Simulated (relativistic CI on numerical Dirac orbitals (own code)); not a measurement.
# Fr LXXV: q coefficients and field-shift factors

Calculated at this level of theory: Dirac-Coulomb-Breit CI, orbitals from a KLI potential per configuration, derivatives by finite differences, unscaled Slater integrals, QED left out (own radial code, finite nucleus).

Configurations in the expansion (outside the closed core [Ne]): 3s²3p, 3s²3d, 3s3p², 3p³, 3s3p3d, 3p3d², 3s3d², 3p²3d. Levels of other configurations are missing.

With x = (α/α₀)² − 1 an excitation energy changes as ω = ω₀ + qx; K = 2q/ω₀ is the relative enhancement. Terms are leading LS components, so labels can repeat. The field-shift factor is F = δν/δ⟨r²⟩ for the transition from the lowest level.

Lowest level 3s²3p ²P°1/2.

```tsv
Level	ω₀ (cm⁻¹)	q (cm⁻¹)	F (GHz/fm²)
3s3p² ⁴P1/2	1845414	654500	-26300
3s²3p ²P°3/2	6434442	8.638e+06	-3110
3s3p² ⁴P3/2	7958588	9.223e+06	-28600
3s3p² ²D5/2	8147534	9.244e+06	-28800
3s3p² ²D3/2	8317846	9.108e+06	-21500
3s3p² ²P1/2	8456920	9.275e+06	-29200
3s²3d ²D3/2	8818176	8.996e+06	-11000
3s3p3d ⁴F°3/2	10034350	9.428e+06	-32400
3s²3d ²D5/2	10076460	1.027e+07	-3260
3p³ ²P°3/2	10209092	9.716e+06	-45400
3s3p3d ⁴F°5/2	10243962	9.392e+06	-29000
3s3p3d ⁴D°1/2	10523556	9.466e+06	-28900
3s3p3d ⁴D°3/2	10635308	9.621e+06	-34400
```

At this charge energies of transitions that change n are usually good to better than 1 %, and those within a shell (Δn = 0) to a few per cent.

**Question.** Which transition from the lowest level has the largest |K|?

**Answer.** 3s²3p ²P°3/2 at 6434442 cm⁻¹, K = 2.68.
